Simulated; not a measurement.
`C[CH2][GaH][SeH]` and `CCB[SeH]` differ in one element.

PBE0-D4/def2-TZVP geometries, multiplicity 1. Each molecule was computed in one conformer, which needn't be the lowest.

Scalar relativity is left out up to krypton.

```json
{"property": "HOMO energy (PBE/def2-TZVPP) / eV", "`C[CH2][GaH][SeH]`": "-6.04"}
{"property": "HOMO energy (PBE0/def2-TZVPP) / eV", "`C[CH2][GaH][SeH]`": "-7.12"}
{"property": "HOMO energy (ωB97M-V/def2-TZVPP) / eV", "`C[CH2][GaH][SeH]`": "-9.25"}
{"property": "LUMO energy (PBE/def2-TZVPP) / eV", "`C[CH2][GaH][SeH]`": "-1.88"}
{"property": "LUMO energy (ωB97M-V/def2-TZVPP) / eV", "`C[CH2][GaH][SeH]`": "0.55"}
{"property": "HOMO–LUMO gap (B3LYP/def2-TZVPP) / eV", "`C[CH2][GaH][SeH]`": "5.51"}
```

Question: What does the change do to each property? (Best estimate.)

Answer: Computed: 
```
                             property  `CCB[SeH]`  shift
    HOMO energy (PBE/def2-TZVPP) / eV       -6.50  -0.46
   HOMO energy (PBE0/def2-TZVPP) / eV       -7.57  -0.45
HOMO energy (ωB97M-V/def2-TZVPP) / eV       -9.72  -0.47
    LUMO energy (PBE/def2-TZVPP) / eV       -1.90  -0.02
LUMO energy (ωB97M-V/def2-TZVPP) / eV        0.94   0.39
HOMO–LUMO gap (B3LYP/def2-TZVPP) / eV        6.17   0.66
```

With PBE0 the HOMO falls by 0.45 eV and the LUMO rises by 0.14 eV, so the gap widens by about 0.59 eV. PBE moves the HOMO by -0.46 eV and ωB97M-V by -0.47 eV.

B3LYP here is the variant with VWN-RPA as its local correlation; programs differ in this.

Spin–orbit coupling is left out; it splits and shifts lone-pair levels of the heavy atoms by tenths of an eV.

Positive LUMOs are unbound, so they and the gaps depend on the basis.

Wall-clock times of runs on species here (11 atoms): PBE0-D4/def2-TZVPP single point (2 runs), 2.9 to 4.1 s each; wB97M-V/def2-TZVPP single point (2 runs), 11 to 15 s each; PBE0-D4/def2-TZVP relaxation (2 runs), 18 to 28 s each. They ran on 4 threads of Arm Neoverse V1 or Arm Neoverse V2. The hosts were shared, so the times are rough. The program was a development build.
